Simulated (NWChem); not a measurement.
System: CH6BFO; SMILES of its parts BF.CO

```xyz
10

B     -0.6057    -0.9501    -0.2438
H     -0.5393    -0.8232    -1.4630
H     -1.6855    -1.2733     0.2307
F      0.5042    -1.5064     0.3313
C      0.5897     1.4085    -0.1688
O     -0.5225     0.6476     0.2969
H      0.5381     1.5549    -1.2583
H      1.4797     0.8192     0.0776
H      0.6229     2.3724     0.3574
H     -1.3614     1.0798     0.0909
```
Atoms are numbered in this order, from 1.

All runs: NWChem. STO-3G and 3-21G are far too small for this property and stand as cheap habits. Geometry: optimised at PBE0/def2-SVP. GIAO values for the isolated, static molecule; σ is the absolute isotropic shielding, δ = σ(reference) − σ with the isolated reference molecule computed at the same levels (11B: boron trifluoride, 13C: tetramethylsilane, 19F: trichlorofluoromethane, 1H: tetramethylsilane, 17O: water).

```tsv
level	δ B1 (ppm)	δ H2 (ppm)	δ H3 (ppm)	δ F4 (ppm)	δ C5 (ppm)	δ O6 (ppm)	δ H10 (ppm)
Hartree-Fock/STO-3G	0.8	1.88	2.14	-92.8	52.0	-36.3	0.34
PBE/pcSseg-1	-0.1	3.87	3.99	-197.2	54.7	56.6	1.38
KT2/pcSseg-1	1.1	3.82	3.94	-201.4	54.1	51.2	1.36
LDA (Slater exchange, VWN5)/pcSseg-1	1.1	…	…	-200.5	…	…	…
```

**Question.** Some entries are withheld; supply them.

**Answer.** 
- LDA (Slater exchange, VWN5)/pcSseg-1, δ H2 (ppm): 4.00
- LDA (Slater exchange, VWN5)/pcSseg-1, δ H3 (ppm): 4.14
- LDA (Slater exchange, VWN5)/pcSseg-1, δ C5 (ppm): 55.4
- LDA (Slater exchange, VWN5)/pcSseg-1, δ O6 (ppm): 57.5
- LDA (Slater exchange, VWN5)/pcSseg-1, δ H10 (ppm): 1.46
